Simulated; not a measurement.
System: C₅H₁₂O, charge 0, multiplicity 1. SMILES: O[C@H](CCC)C
Geometry from a B3LYP-D3(BJ)/def2-TZVP optimisation:
```xyz
18

C     -2.7078    -0.6533    -0.4154
C     -1.5179     0.0262     0.2558
C     -0.2222    -0.1456    -0.5323
C      0.9870     0.5091     0.1175
C      2.2368     0.4064    -0.7456
O      1.1832    -0.1391     1.3803
H     -2.5390    -1.7282    -0.5173
H     -3.6239    -0.5148     0.1617
H     -2.8814    -0.2510    -1.4169
H     -1.3770    -0.3749     1.2610
H     -1.7252     1.0950     0.3754
H     -0.3435     0.2752    -1.5357
H     -0.0050    -1.2114    -0.6603
H      0.7579     1.5707     0.2909
H      3.0943     0.8693    -0.2502
H      2.0930     0.9136    -1.7019
H      2.4782    -0.6406    -0.9389
H      1.9499     0.2533     1.8107
```

Wanted: vertical triplet-singlet gap (E(triplet) - E(singlet); each state is the SCF solution reached for its spin), in kcal/mol. Cores are frozen in the correlated levels unless marked. Open shells are spin-unrestricted. No spin-orbit coupling. Non-relativistic. 

| level | program | vertical triplet-singlet gap (kcal/mol) |
|---|---|---|
| SVWN5/def2-TZVPD | unnamed code | 142.6 |
| PBE/def2-TZVPD | unnamed code | 141.7 |
| r2SCAN/def2-TZVPD | unnamed code | … |
| B3LYP/def2-TZVPD | unnamed code | … |
| PBE0/def2-TZVPD | unnamed code | 149.1 |
| BHLYP/def2-TZVPD | unnamed code | 152.4 |
| wB97X-V/def2-TZVPD | unnamed code | 157.5 |
| B2PLYP/def2-TZVPD | unnamed code | 155.4 |
| SCS-MP2/aug-cc-pVDZ | unnamed code | 162.1 |
| SCS-MP2/aug-cc-pVTZ | unnamed code | 165.1 |
| CCSD/aug-cc-pVTZ | unnamed code | … |

Task: Complete the blanks.

Result: 
- r2SCAN/def2-TZVPD, vertical triplet-singlet gap (kcal/mol): 145.7
- B3LYP/def2-TZVPD, vertical triplet-singlet gap (kcal/mol): 149.3
- CCSD/aug-cc-pVTZ, vertical triplet-singlet gap (kcal/mol): 154.9
